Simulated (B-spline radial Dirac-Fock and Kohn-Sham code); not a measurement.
**Compton profile of No⁴⁶⁺**

System: the No⁴⁶⁺ ion, [Kr] 4d10 4f10.

Input file task.json (cfg lists n, l and occupation; rrms is the nuclear radius in fm):

```json
{"items": [{
  "Z": 102,
  "q": 46,
  "cfg": [[1, 0, 2], [2, 0, 2], [2, 1, 6], [3, 0, 2], [3, 1, 6], [3, 2, 10], [4, 0, 2], [4, 1, 6], [4, 2, 10], [4, 3, 10]],
  "A": 259,
  "rrms": 5.8989,
  "do": ["scatter"],
  "s": [0.0, 0.05, 0.1, 0.15, 0.2, 0.25, 0.3, 0.35, 0.4, 0.45, 0.5, 0.6, 0.7, 0.8, 0.9, 1.0, 1.1, 1.2, 1.4, 1.6, 1.8, 2.0, 2.5, 3.0, 3.5, 4.0, 5.0, 6.0],
  "pz": [0, 0.1, 0.2, 0.3, 0.4, 0.5, 0.6, 0.8, 1.0, 1.2, 1.4, 1.6, 1.8, 2.0, 2.5, 3.0, 4.0, 5.0, 7.0, 10.0, 15.0, 20.0, 30.0, 40.0, 60.0, 100.0],
  "hv_scatter": [2000, 8047.8, 10000, 20000, 30000, 50000, 100000, 1000000]
}]}
```

Launch: `python xray_run.py task.json out`

Level of theory: the impulse approximation on Dirac-Fock orbitals of the configuration average with a finite nucleus; a radial B-spline solver. pz is in atomic units of momentum; subshell profiles are per electron, for a selection of subshells; open shells are spread over both j values by their weights.

| pz | J total | J 3s1/2 | J 3p1/2 | J 4d5/2 | J 4f7/2 |
| --- | --- | --- | --- | --- | --- |
| 0 | 2.037 | 0.0496 | 0.0287 | 0.0483 | 0.0364 |
| 0.8 | 2.031 | 0.0492 | 0.0287 | 0.0483 | 0.0364 |
| 1 | 2.027 | 0.0490 | 0.0287 | 0.0483 | 0.0364 |
| 1.2 | 2.023 | 0.0487 | 0.0287 | 0.0483 | 0.0364 |
| 1.4 | 2.017 | 0.0484 | 0.0287 | 0.0483 | 0.0364 |
| 1.6 | 2.011 | 0.0481 | 0.0287 | 0.0483 | 0.0364 |
| 1.8 | 2.004 | 0.0477 | 0.0287 | 0.0483 | 0.0364 |
| 2 | 1.996 | 0.0473 | 0.0287 | 0.0483 | 0.0364 |
| 2.5 | 1.971 | 0.0460 | 0.0287 | 0.0482 | 0.0364 |
| 3 | 1.940 | 0.0445 | 0.0286 | 0.0481 | 0.0364 |
| 4 | 1.859 | 0.0409 | 0.0285 | 0.0473 | 0.0363 |
| 5 | 1.753 | 0.0368 | 0.0282 | 0.0454 | 0.0361 |
| 7 | 1.481 | 0.0277 | 0.0270 | 0.0371 | 0.0344 |
| 10 | 1.049 | 0.0157 | 0.0234 | 0.0188 | 0.0273 |
| 15 | 0.5785 | 0.00552 | 0.0145 | 0.00366 | 0.0122 |
| 20 | 0.3485 | 0.00382 | 0.00677 | 0.00244 | 0.00417 |
| 30 | 0.1485 | 0.00301 | 0.00134 | 0.00147 | 0.000436 |
| 40 | 0.07367 | 0.00120 | 0.00102 | 0.000480 | 5.40e-05 |
| 60 | 0.02486 | 0.000145 | 0.000680 | 4.51e-05 | 1.65e-06 |
| 100 | 0.006279 | 9.84e-05 | 0.000135 | 1.01e-06 | < 1e-6 |

J(0) = 2.037. The 4d5/2 subshell gives the largest part, 14 %.

Mean momentum ⟨p⟩ by subshell (a.u.): 1s1/2 138, 2s1/2 48.9, 2p1/2 62.9, 2p3/2 46.7, 3s1/2 23.8, 3p1/2 28.2, 3p3/2 23.5, 3d3/2 28.1, 3d5/2 26.8, 4s1/2 13.2, 4p1/2 14.9, 4p3/2 13.1, 4d3/2 14.9, 4d5/2 14.4, 4f5/2 16.1, 4f7/2 15.8.

Values without a named source are computed, but for edge energies of neutral atoms, which are taken from tables.
